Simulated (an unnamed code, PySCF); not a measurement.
C3H11FGeSSi (SMILES [CH3][Ge]([CH3])([CH3])[S][SiH2]F), singlet, geometry from GFN2-xTB, with bond 15-6 at 1.4 times its length. Base run: CASSCF(4,3)/STO-3G run with PySCF.

Input for PySCF:
```python
from pyscf import gto, scf, mcscf
import numpy

mol = gto.M(
    atom='''
Si    2.428986    0.115944   -0.162158
F     1.978601   -1.416318   -0.398468
S     0.824563    1.189259    0.713322
Ge   -0.966568   -0.007326    0.000683
C    -2.516926    1.154205    0.449638
C    -1.033314   -1.724119    1.008609
C    -0.830770   -0.300546   -1.967482
H     2.729691    0.584055   -1.502465
H     3.510436    0.059828    0.795380
H    -3.446236    0.654037    0.193594
H    -2.464560    2.090313   -0.097950
H    -2.526489    1.381926    1.511245
H    -1.950016   -2.252804    0.765818
H    -1.015063   -1.535003    2.078013
H     0.148117   -2.609534    0.650311
H    -0.642420    0.636545   -2.483740
H    -0.030745   -0.996102   -2.200910
H    -1.765163   -0.713558   -2.334826
''',
    basis='sto-3g',
    charge=0,
    spin=0,
    verbose=4,
)

mf = scf.RHF(mol)
mf.kernel()
mc = mcscf.CASSCF(mf, 3, 4)
mc.fix_spin_(ss=0.0)
mc.kernel()
occ = numpy.linalg.eigvalsh(mc.fcisolver.make_rdm1(mc.ci, mc.ncas, mc.nelecas))[::-1]
ss = mc.fcisolver.spin_square(mc.ci, mc.ncas, mc.nelecas)[0]
print('natural occupations', occ.round(4), ' <S^2>', round(ss, 4))
```

Programs used: unnamed code, PySCF; a row that names a program was run with it.

The base run was repeated with changes; each row names its change, and settings that it needs were set with it.

```csv
change,ΔE vs base (kcal/mol),natural occupations,<S^2> of the state,outcome
base,0.000,2.00 1.98 0.02,0.00,converged
"active space = 8 electrons, 8 orbitals",-45.06,1.98 1.98 1.97 1.92 0.08 0.03 0.02 0.02,0.00,converged
"active space = 6 electrons, 4 orbitals",-,-,-,not converged
state_average = 2 states,1.36,-,-,converged
correction = SC-NEVPT2,___,2.00 1.98 0.02,0.00,converged
fix_spin_ = off,0.000,2.00 1.98 0.02,0.00,converged
orbitals = fixed (CASCI),5.80,2.00 2.00 0.01,0.00,converged
"active space = 2 electrons, 4 orbitals",0.005,1.98 0.02 0.00 0.00,0.00,converged
"active space = 6 electrons, 6 orbitals",___,___,0.00,converged
"code = unnamed; correction = SC-NEVPT2, all electrons",___,-,-,converged
start = MP2 natural orbitals,-17.58,2.00 1.92 0.08,0.00,converged
```

Complete the blanks.


- correction = SC-NEVPT2, ΔE vs base (kcal/mol): -174.7
- active space = 6 electrons, 6 orbitals, ΔE vs base (kcal/mol): -11.41
- active space = 6 electrons, 6 orbitals, natural occupations: 2.00 1.98 1.97 0.03 0.02 0.00
- code = unnamed; correction = SC-NEVPT2, all electrons, ΔE vs base (kcal/mol): -179.6

Active orbitals are taken around the Fermi level unless the row says otherwise; CASSCF can end in different local minima, and two programs can end on different orbitals. State-averaged rows give the lowest state.
